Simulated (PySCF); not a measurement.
Isomers of CH3BN2. All species are isolated molecules in the gas phase. One relaxed conformer stands for each flexible species; it need not be the lowest. Strings in code marks are SMILES. Quantity: electronic energy of isomers of CH3BN2 relative to `N#CBN` (C–B–N–H torsion 180°). Level 1: PBE-D3(BJ)/def2-TZVP // r2SCAN-D4/def2-TZVP (PySCF). Level 2: r2SCAN-D4/def2-TZVP (PySCF).

| case | level 1 (kcal/mol) | level 2 (kcal/mol) |
|---|---|---|
| `[H]/N=B/N=C` (C–N–B–N torsion 180°) | 23.2 | 25.0 |
| `BN=C=N` (H–B–N–C torsion 1°) | 24.7 | 26.0 |
| `BNC#N` (H–B–N–C torsion 0°) | 26.0 | 26.9 |
| `[H]/N=C\N=B` (B–N–C–N torsion 179°) | 31.1 | withheld |
| `[H]/N=C\B=N` (N–B–C–N torsion 0°) | 32.6 | 35.2 |
| `N=C=BN` (C–B–N–H torsion 0°) | 54.5 | 58.4 |

Question: Fit level 2 = a + b·x to the 5 complete rows by least squares, with x = level 1 in kcal/mol. Give a, b and the rms residual, and predict the withheld value.

Answer: Means of the 5 rows: x̄ = 32.2, ȳ = 34.3 kcal/mol. Σ(x − x̄)² = 673.14 and Σ(x − x̄)(y − ȳ) = 729.62, so b = 1.084 and a = ȳ − b·x̄ = -0.60 kcal/mol. The rms residual is 0.43 kcal/mol. At x = 31.1 the line gives 33.1 kcal/mol. The run for `[H]/N=C\N=B` (B–N–C–N torsion 179°) gave 33.4 kcal/mol, so the line is off by 0.3 kcal/mol, within twice the rms residual.

Codes: PySCF.
